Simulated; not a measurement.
Species: Db29+. Configuration: [Xe] 4f14 5d8.

Calculated with a radial shooting solver on a logarithmic mesh with Libxc functionals: scalar-relativistic Kohn-Sham, r2SCAN, spin-polarised, spherical densities, finite nucleus; open shells are filled with parallel spins first (spin-orbit coupling, left out, can overturn this in heavy ions); meta-GGA in the generalised Kohn-Sham scheme; Fermi nuclear charge, rms radius 5.96 fm (estimated from 0.836 A^(1/3) + 0.57 fm).

Energy parts (hartree):
| part | energy |
|---|---|
| total | -39113.7913 |
| kinetic | 49321.4781 |
| electron-nucleus | -99697.0046 |
| Hartree | 11830.7155 |
| exchange-correlation | -568.9803 |

Orbitals (lengths in bohr, moments of r in powers of bohr; r(90%) holds 90 % of the orbital's charge):
orbital  occ.  eigenvalue (hartree)      <r>       <r^4>  r(90%)  <1/r>
1s up       1             -5976.003  0.01105   9.321e-08  0.0208  159.7
1s down     1             -5976.003  0.01105   9.321e-08  0.0208  159.7
2s up       1             -1205.212  0.04634  0.00001185  0.0730  37.75
2s down     1             -1205.171  0.04634  0.00001185  0.0730  37.75
2p up       3             -950.9800  0.04520  0.00001277  0.0743  28.72
2p down     3             -950.9432  0.04520  0.00001277  0.0743  28.73
3s up       1             -339.6187   0.1201   0.0004164   0.177  13.68
3s down     1             -339.6091   0.1201   0.0004163   0.177  13.68
3p up       3             -270.8368   0.1277   0.0005637   0.191  11.21
3p down     3             -270.8250   0.1277   0.0005635   0.191  11.21
3d up       5             -223.1094   0.1172   0.0004465   0.181  10.20
3d down     5             -223.0819   0.1172   0.0004465   0.181  10.20
4s up       1             -114.6058   0.2562    0.007796   0.366  6.016
4s down     1             -114.5752   0.2562    0.007801   0.366  6.014
4p up       3             -92.09519   0.2816     0.01170   0.405  5.078
4p down     3             -92.07431   0.2817     0.01169   0.405  5.076
4d up       5             -73.74786   0.2901     0.01409   0.427  4.573
4d down     5             -73.71924   0.2901     0.01407   0.427  4.572
4f up       7             -55.97134   0.2765     0.01306   0.421  4.234
4f down     7             -55.93827   0.2765     0.01302   0.420  4.235
5s up       1             -48.30592   0.5004      0.1062   0.699  2.898
5s down     1             -48.17150   0.4998      0.1058   0.699  2.905
5p up       3             -40.48844   0.5569      0.1640   0.780  2.497
5p down     3             -40.32870   0.5566      0.1639   0.780  2.501
5d up       5             -33.38954   0.6044      0.2342   0.856  2.226
5d down     3             -33.22521   0.6045      0.2347   0.856  2.227

The highest occupied level is 5d down at -904.10 eV. The density falls to 0.001 e/bohr^3 at r = 1.45 bohr.

Cost: the calculation behind this took 0.33 s of wall time on one thread (processor not recorded).
